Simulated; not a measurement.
Consider the redistribution: `C=C[SiH]1CN1` + `BN[SiH2]Cl` → `BN[SiH]1CN1` + `C=C[SiH2]Cl`.

Calculated with an electronic-structure code (gas phase, PBE0-D4/def2-TZVP geometries, no zero-point term in ΔE). CCSD(T)/CBS adds triple-zeta CCSD(T) − MP2 to the extrapolated MP2 energy (def2 sets, frozen cores). Functionals use def2-TZVPP. One conformer a species, not always the lowest.

```csv
level,ΔE (kcal/mol)
PBE0-D4,-1.6
PBE,-1.4
HF/def2-QZVPP,-3.0
MP2/CBS(def2),-1.8
```

**Question.** What does CCSD(T)/CBS give? (An estimate is asked.)

**Answer.** The program gave: -1.8 kcal/mol. The listed levels differ from it by 0.2, 0.4, -1.2, 0.0 kcal/mol.

Largest T1 diagnostic among the species: 0.013.

In def2-TZVPP, CCSD(T) changes the Hartree–Fock value by +1.4 kcal/mol (the triples alone add +0.3 kcal/mol) and MP2 changes it by +1.4 kcal/mol.

CCSD(T)/CBS has its own doubt, a few kJ/mol and more with outer-core shells, so smaller differences from it don't rank the levels.

Wall-clock times of runs on species here: PBE0-D4/def2-TZVP vibrational analysis (2 runs), 60 s to 2.8 min each. They ran on 2 threads (processor not recorded). Development build of the program.
